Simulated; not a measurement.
Reaction (ligand exchange at a Zn–S bond): `C[S][Zn][Cl]` + `O[SiH3]` → `[SiH3][O][Zn][Cl]` + CH₃SH

Isolated molecules relaxed with PBE0-D4/def2-TZVP; ΔE leaves out vibrations. CBS: MP2 limit from def2 TZ/QZ plus the TZ coupled-cluster correction, frozen cores. This one scheme is used for every species. DFT in def2-TZVPP. B3LYP here is the variant with VWN-RPA as its local correlation; programs differ in this. Scalar relativity is left out up to krypton. Each species was taken in one conformer, which may not be the lowest.

(1) Is it downhill or uphill in electronic energy at CCSD(T)/CBS, and by how much? (Estimate.)

(2) What do these levels give: LDA (SPW92), r2SCAN0-D4, B2PLYP, B3LYP, HF/def2-TZVPP, SCS-MP2/def2-TZVPP? (An estimate is asked.)

Largest T1 diagnostic among the species: 0.015.

## Answers

(1) The program gave: Uphill: ΔE = +25.9 kJ/mol.

(2) The calculation gave: LDA (SPW92) 37.2, r2SCAN0-D4 31.9, B2PLYP 24.0, B3LYP 28.0, HF/def2-TZVPP 18.3, SCS-MP2/def2-TZVPP 17.0 kJ/mol.

Leaving LDA and LC-ωPBE aside and taking each functional with its dispersion term where it has one, the values, not all of them listed here, spread over 15.1 kJ/mol, from CAM-B3LYP-D4 to PBE-D4. At CCSD(T), def2-SVP lies −21.7 kJ/mol from the extrapolated value and def2-TZVPP −6.4 kJ/mol. From BLYP to BHLYP (50 % exact exchange), in def2-TZVPP and without D4, ΔE moves by −4.0 kJ/mol.

Wall-clock times of runs on species here (6 to 7 atoms): CCSD(T)/def2-SVP single point (2 runs), 0.2 to 0.4 s each; PBE0-D4/def2-TZVP vibrational analysis (4 runs), 7.5 to 87 s each. They ran on 2 to 4 threads of Arm Neoverse V1 or Intel Xeon 6975P-C (where recorded). Some hosts were shared, so the times are rough. The program was a development build.
